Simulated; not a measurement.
Coulomb parameter of the 5f shell of neutral plutonium in the model configuration [Rn] 5f4 6d2 7s2, as a second difference U = [E(n + 0.5) + E(n - 0.5) - 2 E(n)] / (0.5)^2 with all orbitals relaxed. "Bare": the charge of the atom changes with n. "Screened": the 6d shell takes up the change at fixed total charge, which measures U(5f,5f) + U(6d,6d) - 2 U(5f,6d). Method: scalar-relativistic Kohn-Sham, LDA (Slater exchange, Perdew-Wang correlation), spin-unpolarised, spherical densities, finite nucleus; Fermi nuclear charge, rms radius 5.8948 fm; computed with a radial shooting solver on a logarithmic mesh with Libxc functionals.

case,configuration,E - E(n) (eV)
start,[Rn] 5f4 6d2 7s2,0.000
bare +0.5,[Rn] 5f4.5 6d2 7s2,-3.154
bare -0.5,[Rn] 5f3.5 6d2 7s2,5.773
screened +0.5,[Rn] 5f4.5 6d1.5 7s2,-2.472
screened -0.5,[Rn] 5f3.5 6d2.5 7s2,3.154

U(bare) = 10.473 eV, U(screened by 6d) = 2.727 eV, against the Slater integral F0(5f,5f) = 19.523 eV with frozen orbitals. The step up makes a negative ion, whose loosely bound charge lowers the bare value.

Cost: 5 timed runs behind this took 0.17 to 0.23 s of wall time each (median 0.17 s), on one thread of Arm Neoverse V2. The hosts were shared with other jobs, which can slow a run.
